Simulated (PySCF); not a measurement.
**Ionisation energy of Cm+ by level of theory**

Cm+ [Rn] 5f7 7s2 (8S) → Cm(2+) [Rn] 5f8 (7F), as a difference of total energies. Calculation: PySCF 2.14, in ANO-RCC-VTZP; the spin-free X2C one-electron Hamiltonian (Gaussian nucleus). Correlated levels: valence: [Xe] 4f14 5d10 frozen. The calculations carry no spin-orbit coupling.

```
           method  ionisation energy (eV)
              UHF                  13.507
    MP2 (valence)                  12.640
SCS-MP2 (valence)                  12.314
   CCSD (valence)                  12.900
CCSD(T) (valence)                  12.879
```

**Question.** How much does correlation contribute at CCSD(T) (valence)?

**Answer.** 12.879 − (13.507) = -0.628 eV, measured against UHF.

A first-order spin-orbit estimate (lowest level to lowest level, LS coupling) adds -0.589 eV.

Errors of the correlated levels include the incompleteness of this basis and the frozen core.

For comparison: 12.4 ± 0.4 eV (semi-empirical (NIST evaluation); NIST Atomic Spectra Database, ionization energies).
